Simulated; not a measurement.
An input meant for the cluster Tl₂I⁺ (charge 1, triplet; atoms displaced at random, 0.03 Å in each coordinate).

```yaml
crystal:
  periodic: [false, false, false]
  atoms:
    - {symbol: Tl, position_ang: [-0.111232, 0.557324, -2.937913]}
    - {symbol: Tl, position_ang: [0.630869, -0.315783, 2.891922]}
    - {symbol: I, position_ang: [-0.499415, -0.295370, -0.058323]}
basis:
  gaussian: {orbitals: def2-TZVP, final_grid: {core_spheres: 1, valence_spheres: 1, degree: 3}}
total_charge: 1
magnetization: {spin_polarized: true, initial_magnetization: 2}
hamiltonian: {xc: {name: PBE}}
scf: {omitted_lower_state_checks: [starts]}
```

```sh
$ dft run in.yaml --threads 4 --pin off --events-out ev --progress --plain --max-ram 3916MiB
```

It prints (some lines left out):

```
Functional definition: PBE
1145 factors; their error is unknown
mean field evaluation 1: about -17480.5316 eV, gradient 2.6e1 eV
mean field evaluation 2: about -17410.4586 eV, gradient 9.1e1 eV
mean field evaluation 4: about -17479.4735 eV, gradient 2.3e1 eV
mean field evaluation 8: about -17484.4376 eV, gradient 6.8e0 eV
mean field evaluation 16: about -17495.1336 eV, gradient 3.6e2 eV
mean field evaluation 32: about -17946.0583 eV, gradient 2.2e0 eV
a density is far from that of the atoms, so the factors are made again for it
1571 factors; integrals over basis functions are off by at most 3.3e-4 eV
mean field evaluation 64: about -17811.2710 eV, gradient 2.6e1 eV
mean field -17946.12789801 eV, -659.5080359295 hartree, gradient 2.5e-6 eV, S^2 2.004174; 0 other end points of the search recorded, 0 dependent functions left out
reference -17946.12799323 eV, -659.5080394288 hartree; 34, 32 occupied and 116, 118 virtual orbitals, 1571 factors
Total energy: -17946.12799323 eV, -659.5080394288 hartree
Checks for a lower state left out: starts
```

In this input the integration grid is far too coarse. Self-consistency was reached. The result belongs to that input, not to the species as meant.

In the def2 sets I, Tl take a core potential; there is no spin–orbit coupling.

The run behind this (3 atoms in its input) took 36 s on 4 threads of Intel Xeon at 2.5 GHz. The host was shared, and the program was a development build.
